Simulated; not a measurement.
Values are calculated unless marked as measured or tabulated.
Charge is removed step by step from the 6s down level of Fr, starting from [Xe] 4f14 5d10 6s(up 1, down 1) 6p6 7s1. Level of theory: scalar-relativistic Kohn-Sham, PBE, spin-polarised, spherical densities, point nucleus; open shells are filled with parallel spins first (spin-orbit coupling, left out, can overturn this in heavy ions) (a radial shooting solver on a logarithmic mesh with Libxc functionals).

\begin{tabular}{lrrr}
removed (e) & E - E(0) (eV) & eigenvalue (eV) & E minus straight line (eV) \\ \hline
0 & 0.000 & -28.394 & 0.000 \\
0.1 & 2.883 & -29.285 & -0.421 \\
0.2 & 5.855 & -30.192 & -0.752 \\
0.3 & 8.919 & -31.116 & -0.992 \\
0.4 & 12.076 & -32.052 & -1.139 \\
0.5 & 15.327 & -33.002 & -1.191 \\
0.6 & 18.674 & -33.963 & -1.148 \\
0.7 & 22.118 & -34.935 & -1.009 \\
0.8 & 25.659 & -35.917 & -0.771 \\
0.9 & 29.298 & -36.908 & -0.435 \\
1 & 33.038 & -37.909 & 0.000 \\
\end{tabular}

Removing the whole electron costs 33.038 eV by Delta-SCF, against 28.394 eV from minus the eigenvalue at the starting occupation. Slater's transition state (half an electron removed) gives 33.002 eV. Integrating minus the eigenvalue over the occupation (Janak's theorem) gives 33.051 eV. In this scalar-relativistic scheme the density is built from large components alone, so the theorem holds only approximately. The mean slope of the eigenvalue, de/dn, is 9.52 eV per electron.

Time and hardware: 11 timed runs behind this took 0.25 to 0.28 s of wall time each (median 0.27 s), on one thread (processor not recorded).
